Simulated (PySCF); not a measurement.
Trends in electronic spectra. Theory: PySCF 2.14.0, density-fitted response routines, TDDFT PBE0/def2-SVPD, vertical, gas phase, core orbitals frozen in the response. Geometries: GFN2-xTB; one conformer of each isolated species. Triplets are in the Tamm–Dancoff approximation. 'Strongest' means the level of largest summed f among the lowest 6 singlets; it needn't be the same kind of state in each. Ions are computed without counter-ions or solvent.

Question: Rank by computed lowest singlet excitation energy, highest first.
A. `NC(=O)C1=CCCC=C1`
B. `COCCc1ncns1`
C. `O(C(CC)=O)[SiH2]C#N`
D. `C=C[C@@H](C)C(C)=O`
E. `O=C(O)c1ccc[s+]c1`
F. `N#C[C@@H]1OC[C@@]12CO[C@H]2F`
G. `N#C[C@@H]1CC[C@H]2O[C@H]2C1`
H. `O=C(N)C(C(C=C)=C)=C`

Answer: G (7.46 eV), F (6.49 eV), C (5.84 eV), B (5.23 eV), H (4.59 eV), A (4.44 eV), D (4.30 eV), E (3.61 eV).

| SMILES | S1 (eV) | HOMO (eV) | α (au) | gap (eV) | f (S1) | f (strongest) | S1 mainly |
| --- | --- | --- | --- | --- | --- | --- | --- |
| N#C[C@@H]1CC[C@H]2O[C@H]2C1 | 7.46 | -8.14 | 80.4 | 8.46 | 0.009 | 0.01 | H→L (96%) |
| N#C[C@@H]1OC[C@@]12CO[C@H]2F | 6.49 | -8.63 | 75.0 | 8.06 | 0.005 | 0.01 | H→L (96%) |
| CCC(=O)O[SiH2]C#N | 5.84 | -8.65 | 80.4 | 7.53 | 0.001 | 0.04 | H→L+1 (78%) |
| COCCc1ncns1 | 5.23 | -7.55 | 93.2 | 6.55 | 0.001 | 0.07 | H-1→L (95%) |
| C=CC(=C)C(=C)C(N)=O | 4.59 | -6.67 | 96.9 | 5.46 | 0.038 | 0.20 | H→L (66%) |
| NC(=O)C1=CCCC=C1 | 4.44 | -6.53 | 91.6 | 5.20 | 0.041 | 0.08 | H→L (79%) |
| C=C[C@@H](C)C(C)=O | 4.30 | -7.10 | 75.5 | 6.24 | 0.008 | 0.08 | H→L (85%) |
| O=C(O)c1ccc[s+]c1 | 3.61 | -12.76 | 85.7 | 4.66 | 0.000 | 0.04 | H→L (99%) |

H and L stand for HOMO and LUMO.

Mean S1 by what the SMILES shows (count): a double or triple bond but no aromatic ring 5.52 eV (6); an aromatic ring 4.42 eV (2).

- `N#C[C@@H]1CC[C@H]2O[C@H]2C1`: Löwdin shares by element: HOMO oxygen 63%, carbon 20% or more (atoms not listed hold the other 18%); LUMO carbon 24% or more, hydrogen 17% or more, nitrogen 8% (atoms not listed hold the other 50%).
- `N#C[C@@H]1OC[C@@]12CO[C@H]2F`: Löwdin shares by element: HOMO oxygen 53% or more, carbon 17% or more, hydrogen 6% or more (atoms not listed hold the other 23%); LUMO carbon 31% or more, nitrogen 20%, oxygen 14% or more (atoms not listed hold the other 34%).
- `CCC(=O)O[SiH2]C#N`: Löwdin shares by element: HOMO oxygen 75%, carbon 18% or more; LUMO silicon 30%, carbon 24% or more, nitrogen 21%, hydrogen 6% or more (atoms not listed hold the other 19%).
- `COCCc1ncns1`: Löwdin shares by element: HOMO carbon 35% or more, sulfur 32%, nitrogen 18% or more; LUMO nitrogen 30%, carbon 24% or more, sulfur 24% (atoms not listed hold the other 22%).
- `C=CC(=C)C(=C)C(N)=O`: Löwdin shares by element: HOMO carbon 74% or more (atoms not listed hold the other 26%); LUMO carbon 65% or more (atoms not listed hold the other 35%).
- `NC(=O)C1=CCCC=C1`: Löwdin shares by element: HOMO carbon 72% or more (atoms not listed hold the other 28%); LUMO carbon 66% or more (atoms not listed hold the other 34%).
- `C=C[C@@H](C)C(C)=O`: Löwdin shares by element: HOMO oxygen 45%, carbon 32% or more (atoms not listed hold the other 24%); LUMO carbon 51% or more, oxygen 23% (atoms not listed hold the other 26%).
- `O=C(O)c1ccc[s+]c1`: Löwdin shares by element: HOMO oxygen 79%, carbon 15% or more; LUMO carbon 56% or more, sulfur 25% (atoms not listed hold the other 19%).

Timing: 8 timed runs behind this (TDDFT PBE0/def2-SVPD; inputs of 14 to 18 atoms) took 23 s to 3.4 min of wall time each (median 47 s), on one thread of various AMD EPYC, Arm Neoverse and Intel Xeon processors (where recorded). Some hosts were shared, so the times are rough.
